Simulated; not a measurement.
Someone proposes this structure and relaxes it. H7Si3 (intended: SMILES [SiH3][SiH][SiH3]), bond Si1-H6 stretched by 1.4 A.

```xyz
10

Si     1.9146     0.1990     0.2323
Si    -0.0647    -0.3112    -0.8101
Si    -2.1121    -0.0974     0.1993
H      2.6779    -0.8966     0.8470
H      1.6272     1.1442     1.3178
H      3.7422     1.5074    -1.5517
H      0.0355    -1.5538    -1.6090
H     -2.8770    -1.3151     0.4750
H     -3.0077     0.7551    -0.5954
H     -1.9361     0.5688     1.4944
```
Charge 0, spin multiplicity 2.

### Question
Where does a relaxation with B3LYP (VWN5)/def2-TZVP, unrestricted take it?

### Answer
After 27 energy evaluations the energy has fallen by 77.4 kcal/mol and the intended bonds are there. Against the start: Newly counted as bonds: Si1–H6 (2.87 → 1.48 Å). The end point (Cs): minimum.

Final geometry:
```xyz
10

Si     2.0020     0.2498     0.1496
Si    -0.0282     0.0866    -0.9999
Si    -2.0085    -0.0673     0.2347
H      2.3685    -1.0160     0.8381
H      1.8972     1.3224     1.1688
H      3.0890     0.5930    -0.8001
H      0.0269    -0.9049    -2.1096
H     -2.1431    -1.3735     0.9316
H     -3.1744     0.1001    -0.6670
H     -2.0295     1.0102     1.2534
```

At the end point <S²> = 0.75. Bonds are judged by distance (1.2 times the sum of covalent radii, 1.32 for bridging hydrogen, 1.5 where pieces are held stiffly; atoms across a flat four-ring of two O, N, S or halogen bridges, and doubly bridged s-block atoms, are not joined).
